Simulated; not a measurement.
Values are calculated unless marked as measured or tabulated.
Ac+, 88 electrons, occupied as [Rn] 7s2 (the NIST ground configuration). Level of theory: scalar-relativistic Kohn-Sham, PBE, spin-polarised, spherical densities, point nucleus (a radial shooting solver on a logarithmic mesh with Libxc functionals). Some entries of the table are withheld. Estimate them.

| orbital | occ. | eigenvalue (hartree) | <r^2> (bohr^2) | <1/r> (bohr^-1) |
|---|---|---|---|---|
| 1s | 2 | -3937.023 | 0.0002867 | (1) |
| 2s | 2 | -727.0113 | 0.004304 | 27.31 |
| 2p | 6 | -610.2275 | 0.003791 | 23.16 |
| 3s | 2 | -181.4912 | 0.02758 | 10.09 |
| 3p | 6 | -148.8026 | 0.02926 | 8.908 |
| 3d | 10 | -119.0753 | 0.02431 | 8.296 |
| 4s | 2 | -45.29506 | 0.1286 | 4.385 |
| 4p | 6 | -34.60892 | 0.1492 | 3.884 |
| 4d | 10 | (2) | 0.1639 | (3) |
| 4f | 14 | (4) | (5) | 3.154 |
| 5s | 2 | -9.92020 | 0.5696 | 1.944 |
| 5p | 6 | -6.69887 | 0.7266 | 1.679 |
| 5d | 10 | -3.20745 | 1.049 | 1.372 |
| 6s | 2 | -1.75173 | 2.840 | 0.8208 |
| 6p | 6 | -0.99308 | (6) | 0.6574 |
| 7s | 2 | -0.34067 | 17.25 | 0.3190 |

Answer. 
(1) 1s <1/r> (bohr^-1): 116.0
(2) 4d eigenvalue (hartree): -23.38810
(3) 4d <1/r> (bohr^-1): 3.506
(4) 4f eigenvalue (hartree): -11.31647
(5) 4f <r^2> (bohr^2): 0.1688
(6) 6p <r^2> (bohr^2): 4.300

The calculation behind this took 0.33 s of wall time on one thread (processor not recorded).
